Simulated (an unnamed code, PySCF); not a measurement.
Pair of molecules: HF (SMILES F) (first 2 atoms) with CHF3 (SMILES FC(F)F); geometry from B3LYP-D3(BJ)/def2-TZVP.
(charge 0, multiplicity 1):
```xyz
7

F      0.25024     0.23257    -0.14423
H     -0.02466     0.91422     0.42293
F     -0.17619     1.11912     2.43882
C      0.20809    -0.05605     3.00360
F     -0.83179    -0.53918     3.68690
F      1.20188     0.20667     3.85501
H      0.52625    -0.74926     2.22632
```

Counterpoise-corrected where a basis set is named; no monomer relaxation. Rows marked so take none.

Frozen-core correlation. CBS: X⁻³ extrapolation of the correlation energy, Hartree–Fock from the larger set. Rows in 6-31G* carry no dispersion term and start afresh at each structure (6-31G* with six Cartesian d functions). MP2/6-31G* freezes PySCF's default core.

The values were computed with the unnamed code with Gaussian orbitals; PySCF for 6-31G* rows, M06-2X, the dispersion terms.

| level | interaction energy (kcal/mol) |
|---|---|
| HF/6-31G* | -2.08 |
| HF/6-31G* (no counterpoise) | -4.30 |
| SVWN5/def2-TZVPPD | -5.15 |
| revPBE/def2-TZVPPD | -0.88 |
| PBE0/def2-TZVPPD | -2.60 |
| PBE0-D3(BJ)/def2-TZVPPD | -3.03 |
| M06-2X/def2-TZVPPD | -3.41 |
| MP2/6-31G* | ? |
| MP2/CBS(aug-cc-pVTZ, aug-cc-pVQZ) + ΔCCSD(T)/aug-cc-pVDZ | -3.08 |

Question: What belongs in the gaps?

Answer: 
- MP2/6-31G*, interaction energy (kcal/mol): -2.17
